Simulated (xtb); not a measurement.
Al₂Cl₂F₄, singlet, at a GFN2-xTB geometry (such geometries of metal compounds can be far from the true shape).

Input for xtb:
```
$ xtb mol.xyz --gfn 2 --alpb benzene --json

# file mol.xyz
8

Al     1.45964656    -0.00886966     0.00954025
Al    -1.45964656     0.00886966    -0.00954025
Cl     0.00973733     1.60173173    -0.00065421
F      2.23181311    -0.01297337     1.45524415
F      2.25063673    -0.01426459    -1.42594686
Cl    -0.00973733    -1.60173173     0.00065421
F     -2.25063673     0.01426459     1.42594686
F     -2.23181311     0.01297337    -1.45524415
```

### Question
What does this run give for the partial charges in atom order, HOMO-LUMO gap, dipole moment, total energy?

### Answer

| Property | Value |
|---|---|
| partial charges in atom order | Al1 0.49, Al2 0.49, Cl3 0.05, F4 -0.27, F5 -0.27, Cl6 0.05, F7 -0.27, F8 -0.27 |
| HOMO-LUMO gap | 8.71 eV |
| dipole moment | 0.00 D |
| total energy | -61.402529 Ry |
